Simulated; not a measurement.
`C=C(N)SBO` + NH₃ → `C=C(N)N` + `OBS`  (substitution at a C–S bond)

Calculated with an electronic-structure code (gas phase, PBE0-D4/def2-TZVP geometries, no zero-point term in ΔE). CBS: MP2 limit from def2 TZ/QZ plus the TZ coupled-cluster correction, frozen cores. This one scheme is used for every species. Functionals use def2-TZVPP. B3LYP here is the variant with VWN-RPA as its local correlation; programs differ in this. Each species was taken in one conformer, which may not be the lowest.

```json
{"level": "PBE-D4", "ΔE (kJ/mol)": "13.4", "difference from CCSD(T)/CBS": "-1.3"}
{"level": "PBE0-D4", "ΔE (kJ/mol)": "8.1", "difference from CCSD(T)/CBS": "-6.6"}
{"level": "B3LYP-D4", "ΔE (kJ/mol)": "9.1", "difference from CCSD(T)/CBS": "-5.6"}
{"level": "ωB97X-V", "ΔE (kJ/mol)": "4.5", "difference from CCSD(T)/CBS": "-10.2"}
{"level": "ωB97M-V", "ΔE (kJ/mol)": "6.9", "difference from CCSD(T)/CBS": "-7.8"}
{"level": "PBE0", "ΔE (kJ/mol)": "2.3", "difference from CCSD(T)/CBS": "-12.4"}
{"level": "HF/def2-TZVPP", "ΔE (kJ/mol)": "-19.9", "difference from CCSD(T)/CBS": "-34.6"}
{"level": "MP2/def2-TZVPP", "ΔE (kJ/mol)": "18.0", "difference from CCSD(T)/CBS": "3.3"}
{"level": "SCS-MP2/def2-TZVPP", "ΔE (kJ/mol)": "12.6", "difference from CCSD(T)/CBS": "-2.1"}
{"level": "CCSD/def2-TZVPP", "ΔE (kJ/mol)": "5.9", "difference from CCSD(T)/CBS": "-8.8"}
{"level": "CCSD(T)/def2-TZVPP", "ΔE (kJ/mol)": "12.6", "difference from CCSD(T)/CBS": "-2.1"}
{"level": "HF/def2-QZVPP", "ΔE (kJ/mol)": "-20.2", "difference from CCSD(T)/CBS": "-34.9"}
{"level": "SCS-MP2/def2-QZVPP", "ΔE (kJ/mol)": "13.6", "difference from CCSD(T)/CBS": "-1.1"}
{"level": "HF/CBS(def2)", "ΔE (kJ/mol)": "-20.2", "difference from CCSD(T)/CBS": "-34.9"}
{"level": "MP2/CBS(def2)", "ΔE (kJ/mol)": "20.1", "difference from CCSD(T)/CBS": "5.4"}
{"level": "CCSD/CBS(def2)", "ΔE (kJ/mol)": "8.0", "difference from CCSD(T)/CBS": "-6.7"}
{"level": "CCSD(T)/CBS", "ΔE (kJ/mol)": "14.7", "difference from CCSD(T)/CBS": "0"}
```

Largest T1 diagnostic among the species: 0.013.

In def2-TZVPP, CCSD(T) changes the Hartree–Fock value by +32.4 kJ/mol (the triples alone add +6.7 kJ/mol) and MP2 changes it by +37.8 kJ/mol. The D4 term adds +10.5 kJ/mol with B3LYP and +5.8 kJ/mol with PBE0; it sums over pairs of atoms, weighted by their polarisabilities, and B3LYP, whose exchange is more repulsive, gets the larger term. From PBE to PBE0 (25 % exact exchange), in def2-TZVPP and without D4, ΔE moves by −4.6 kJ/mol.

CCSD(T)/CBS has its own doubt, a few kJ/mol and more with outer-core shells, so smaller differences from it don't rank the levels.

Wall times of runs on species here (4 to 12 atoms): PBE0-D4/def2-TZVPP single point (4 runs), 0.46 to 3.9 s each on 2 to 4 threads; B97M-V/def2-TZVPP single point (3 runs), 1.2 to 3.8 s each on 2 threads; wB97X-V/def2-TZVPP single point (4 runs), 1.9 to 9.5 s each on 2 to 4 threads; CCSD(T)/def2-QZVPP single point, 10 s on 2 threads; MP2/def2-QZVPP single point (3 runs), 4.2 to 33 s each on 2 to 4 threads; PBE0-D4/def2-TZVP vibrational analysis (3 runs), 7.5 to 92 s each on 2 threads. They ran on various AMD EPYC, Arm Neoverse and Intel Xeon processors (where recorded). Some hosts were shared with other jobs. The program was a development build.
